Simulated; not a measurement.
The numbers below are computed, except where a source is named.
Polarisability of the radium ion Ra8+, [Hg], at imaginary frequency. Level of theory: scalar-relativistic Kohn-Sham, LB94 model potential, spin-unpolarised, spherical densities, finite nucleus; Fermi nuclear charge, rms radius 5.7211 fm (a radial shooting solver on a logarithmic mesh with Libxc functionals). Response by self-consistent Sternheimer equations with the Hartree and adiabatic LDA kernel, the relativistic mass of each level held fixed and spin-orbit coupling left out.

w (hartree),alpha1(iw) (bohr^3),alpha2(iw) (bohr^5)
0.00266,3.040,3.946
0.0143,3.040,3.945
0.0360,3.038,3.944
0.0697,3.031,3.941
0.118,3.013,3.934
0.186,2.975,3.917
0.280,2.899,3.881
0.413,2.756,3.808
0.605,2.515,3.665
0.892,2.158,3.392
1.35,1.712,2.909
2.12,1.234,2.181
3.59,0.7538,1.333
6.94,0.3307,0.5882
17.5,0.08586,0.1331

Static values: alpha1 = 3.040 bohr^3 (0.4505 angstrom^3; uncoupled 5.361), alpha2 = 3.946 bohr^5, alpha3 = 13.29 bohr^7. C6 = 11.91, C8 = 92.19, triple-dipole C9 = 24.23 atomic units. One-pole (London) frequency 4 C6 / (3 alpha1^2) = 1.718 hartree, against 4.857 for minus the highest occupied eigenvalue.

Time and hardware: the run behind this took 0.94 s of wall time on one thread (processor not recorded).
